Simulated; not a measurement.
`[F][GeH2][C](F)(F)F` → tetrafluoromethane + `[GeH2]` at 500 K and 1 bar (germylene formation by 1,1-elimination).

Computed with an electronic-structure code on PBE0-D4/def2-TZVP structures; ΔE is electronic, products minus reactants. CCSD(T)/CBS is the MP2 limit (def2-TZVPP, def2-QZVPP) plus CCSD(T) − MP2 in def2-TZVPP, frozen cores. For Ge outer-core shells are correlated without core-valence functions, which leaves a few kJ/mol of doubt a bond. Scalar relativity is left out up to krypton.

```tsv
species	CCSD(T)/CBS energy (Eh)	H − E (kJ/mol)	S (J/(mol·K))
`[F][GeH2][C](F)(F)F`	-2514.55457	130.0	422.3
`FC(F)(F)F`	-437.22722	72.5	297.9
`[GeH2]`	-2077.24753	46.3	239.7
```

H − E and S are ideal-gas, rigid-rotor, harmonic terms from PBE0-D4/def2-TZVP. 1 Eh = 2625.50 kJ/mol, R = 8.31446 J/(mol·K).

Problem. By hand: ΔE, ΔH, ΔS and ΔG.

Solution. ΔE = (-437.22722) + (-2077.24753) − (-2514.55457) = 0.07982 Eh = 209.6 kJ/mol. Δ(H − E) = 72.5 + 46.3 − 130.0 = -11.2, so ΔH = 198.4 kJ/mol. ΔS = 297.9 + 239.7 − 422.3 = 115.3 J/(mol·K). ΔG = 198.4 − 500 × (115.3)/1000 = 140.8 kJ/mol.

Problem. By hand: the equilibrium constant, and the temperature at which ΔG would vanish if ΔH and ΔS stayed fixed.

Solution. log₁₀ K = −ΔG/(RT ln 10) = -14.7. ΔG = 0 at ΔH/ΔS = 1721 K.

The number of gas molecules changes by +1, which sets the sign of ΔS. A doubt of 5 kJ/mol in ΔE shifts log₁₀ K by 0.5 here. Modes under 60 cm⁻¹, often nearly free rotors, make the harmonic entropy too high. These are equilibria of isolated gas molecules and say nothing of rates. Largest T1 diagnostic: 0.013 (customary marks: 0.02 for closed shells, 0.045 for open ones).

Wall-clock times of runs on species here (3 to 8 atoms): PBE0-D4/def2-TZVPP single point (3 runs), 0.55 to 2.8 s each; PBE0-D4/def2-TZVP relaxation (3 runs), 2.7 to 29 s each; MP2/def2-QZVPP single point (2 runs), 12 to 20 s each; PBE0-D4/def2-TZVP vibrational analysis (3 runs), 3 s to 2.3 min each. They ran on 2 to 4 threads of Arm Neoverse V1 (where recorded). Some hosts were shared, and the program was a development build.
